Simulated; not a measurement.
A structure relaxed at PBE-D4/def2-SVP, charge 0, singlet:

```xyz
30

Ti    0.3041   -1.0073   -0.3080
O    -0.8031    0.3204    0.2068
C    -0.7575    1.6875    0.6162
C     0.1466    2.4649   -0.3549
C    -2.1973    2.2191    0.5760
C    -0.1896    1.7393    2.0434
H     0.2143    3.5352   -0.0728
H     1.1685    2.0339   -0.3496
H    -0.2539    2.4031   -1.3873
H    -2.6056    2.1419   -0.4515
H    -2.2396    3.2810    0.8922
H    -2.8445    1.6236    1.2498
H     0.8358    1.3179    2.0568
H    -0.8216    1.1415    2.7299
H    -0.1464    2.7806    2.4220
O     2.0091   -0.5552    0.0917
C     3.0842   -0.9068    0.9116
H     2.8580   -1.8072    1.5298
H     3.3414   -0.0732    1.6056
H     3.9912   -1.1272    0.3025
O     0.1252   -1.2400   -2.0867
C    -0.6068   -0.7870   -3.1859
H    -1.4123   -0.0771   -2.8831
H    -1.0860   -1.6397   -3.7195
H     0.0540   -0.2651   -3.9163
O    -0.1260   -2.5398    0.5400
C    -0.4420   -3.8765    0.2856
H    -1.4458   -4.1315    0.6974
H     0.2984   -4.5570    0.7657
H    -0.4528   -4.0995   -0.8073
```

**Question.** Give its formula.

**Answer.** C₇H₁₈O₄Ti.

**Question.** Summarise the bond lengths by kind (pairs closer than 1.2 times the sum of covalent radii, bridged metal pairs left out).

**Answer.** 4 × C–O 1.40 to 1.43 Å; 4 × O–Ti 1.80 to 1.81 Å; 3 × C–C 1.54 Å; 18 × C–H 1.11 to 1.12 Å. The metal has 4 neighbours: O 1.80 Å, O 1.81 Å, O 1.80 Å, O 1.80 Å.

The relaxation made no stability test and no search for a lower SCF solution.

The PBE-D4/def2-SVP relaxation behind this (30 atoms in its input) needed 2.9 min of wall time on 4 threads of Arm Neoverse V2. The command was `dft run in.yaml --threads 4 --pin off --events-out ev --progress --plain --max-ram 6963MiB`. The host was shared, so the time is rough. The program was a development build.
